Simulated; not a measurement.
Gas-phase electronic energies from the program, PBE0-D4/def2-TZVP geometries. CCSD(T)/CBS adds triple-zeta CCSD(T) − MP2 to the extrapolated MP2 energy (def2 sets, frozen cores). This one scheme is used for every species. DFT in def2-TZVPP. Each species was taken in one conformer, which may not be the lowest.

Reaction (ligand exchange at the Si–C bond): `N=C1OC([SiH3])O1` + `[OH][Al]([OH])[O][SiH3]` → `[OH][Al]([O][SiH3])[O][SiH3]` + `N=C1OCO1`

`N=C1OC([SiH3])O1`:

Z-matrix (Å, degrees):
```
C
Si 1 1.909
C 1 1.931 2 124.5
O 1 1.439 2 113.8 3 50.8
O 1 1.437 2 113.8 3 -50.3
H 1 1.096 2 115.2 3 -179.8
H 2 1.484 1 107.9 3 -120.8
H 2 1.483 1 108.0 3 120.1
H 2 1.481 1 107.9 3 -0.4
N 3 1.239 2 151.6 1 173.6
H 10 1.013 3 112.4 2 95.9
```

`[OH][Al]([OH])[O][SiH3]`:

Z-matrix (Å, degrees):
```
Si
O 1 1.624
H 1 1.487 2 110.4
H 1 1.487 2 109.5 3 -119.6
H 1 1.487 2 110.7 3 120.6
Al 2 1.675 1 162.6 3 -69.6
O 6 1.688 2 121.6 1 179.7
O 6 1.685 2 118.9 1 -0.3
H 7 0.955 6 123.0 2 0.0
H 8 0.956 6 122.0 2 -179.9
```

`[OH][Al]([O][SiH3])[O][SiH3]`:

Z-matrix (Å, degrees):
```
Si
O 1 1.623
H 1 1.487 2 110.4
H 1 1.487 2 109.7 3 -119.9
H 1 1.487 2 110.2 3 120.3
Al 2 1.669 1 168.1 3 -53.7
O 6 1.684 2 118.6 1 0.3
O 6 1.675 2 120.3 1 -179.7
H 7 0.956 6 122.4 2 179.9
Si 8 1.625 6 161.4 2 -0.1
H 10 1.487 8 109.7 6 -121.6
H 10 1.488 8 110.9 6 -1.4
H 10 1.487 8 109.7 6 118.8
```

`N=C1OCO1`:

Cartesian coordinates in Å:
```
N -0.581 -1.514 1.135
C -0.190 -0.560 0.449
O 0.858 0.284 0.666
C 0.489 0.932 -0.545
O -0.593 0.025 -0.726
H -1.391 -1.972 0.734
H 1.251 0.843 -1.322
H 0.157 1.961 -0.390
```

```tsv
level	ΔE (eV)
PBE-D4	-1.15
r2SCAN	-1.32
HF/def2-TZVPP	-1.66
MP2/def2-QZVPP	-1.37
```

(1) What does CCSD(T)/CBS give? (Best estimate.)

Largest T1 diagnostic among the species: 0.015.

## Answers

(1) The calculation gave: -1.33 eV. The listed levels differ from it by 0.18, 0.01, -0.33, -0.04 eV.

From PBE to PBE0 (25 % exact exchange), in def2-TZVPP and without D4, ΔE moves by −0.11 eV. In def2-TZVPP, CCSD(T) changes the Hartree–Fock value by +0.31 eV (the triples alone add +0.05 eV) and MP2 changes it by +0.28 eV.

CCSD(T)/CBS has its own doubt, a few kJ/mol and more with outer-core shells, so smaller differences from it don't rank the levels.

Wall times of runs on species here (8 to 13 atoms): PBE-D4/def2-TZVPP single point (4 runs), 1.4 to 3.2 s each on 2 to 8 threads; PBE0-D4/def2-TZVP relaxation (4 runs), 13 s to 2 min each on 2 to 8 threads, plus one NVIDIA H100 GPU for one of the runs; CCSD(T)/def2-QZVPP single point, 27 s on one NVIDIA H100 GPU, with 2 threads; CCSD(T)/def2-TZVPP single point (4 runs), 3.6 s to 5.1 min each on 2 to 8 threads, plus one NVIDIA H100 GPU for one of the runs. They ran on various AMD EPYC, Arm Neoverse and Intel Xeon processors. The hosts and some GPUs were shared, and the program was a development build.
